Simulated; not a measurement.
Reaction (formal exchange of groups at the Se–Si bond): `B[SiH](F)[SeH]` + `[F][InH2]` → `[F][InH][SeH]` + `B[SiH2]F`

Program: an electronic-structure code. Geometries: PBE0-D4/def2-TZVP. ΔE: electronic, gas phase. CBS: MP2 limit from def2 TZ/QZ plus the TZ coupled-cluster correction, frozen cores. Functionals use def2-TZVPP. B3LYP here is the variant with VWN-RPA as its local correlation; programs differ in this. def2 core potentials past Kr. For In, Se outer-core shells are correlated without core-valence functions, which leaves a few kJ/mol of doubt a bond. Scalar relativity is left out up to krypton. One conformer a species, not always the lowest. Close contacts that the SMILES don't draw, and that count in the energies: Se···B 2.25 Å in `B[SiH](F)[SeH]`.

| level | ΔE (kJ/mol) | difference from CCSD(T)/CBS |
| --- | --- | --- |
| PBE-D4 | 3.8 | 35.3 |
| r2SCAN-D4 | -11.4 | 20.1 |
| PBE0-D4 | -9.4 | 22.1 |
| B3LYP-D4 | -28.4 | 3.1 |
| ωB97X-V | -29.2 | 2.3 |
| ωB97M-V | -19.9 | 11.6 |
| PBE0 | -13.1 | 18.4 |
| MP2/def2-TZVPP | -21.0 | 10.5 |
| CCSD/def2-TZVPP | -37.3 | -5.8 |
| CCSD/CBS(def2) | -41.7 | -10.2 |
| CCSD(T)/CBS | -31.5 | 0 |

Largest T1 diagnostic among the species: 0.016.

In def2-TZVPP, CCSD(T) changes the Hartree–Fock value by +67.2 kJ/mol (the triples alone add +10.2 kJ/mol) and MP2 changes it by +73.3 kJ/mol. The D4 term adds +7.5 kJ/mol with B3LYP and +3.7 kJ/mol with PBE0; it sums over pairs of atoms, weighted by their polarisabilities, and B3LYP, whose exchange is more repulsive, gets the larger term.

CCSD(T)/CBS has its own doubt, a few kJ/mol and more with outer-core shells, so smaller differences from it don't rank the levels.

Wall times of runs on species here (4 to 8 atoms): PBE-D4/def2-TZVPP single point (4 runs), 0.9 to 2.5 s each on 2 to 4 threads; r2SCAN-D4/def2-TZVPP single point (4 runs), 1.4 to 4.6 s each on 2 to 4 threads; wB97M-V/def2-TZVPP single point (4 runs), 2.9 to 11 s each on 2 to 4 threads; PBE0-D4/def2-TZVP vibrational analysis (3 runs), 18 s to 1.9 min each on 2 threads. They ran on various AMD EPYC, Arm Neoverse and Intel Xeon processors (where recorded). Some hosts were shared, and the program was a development build.
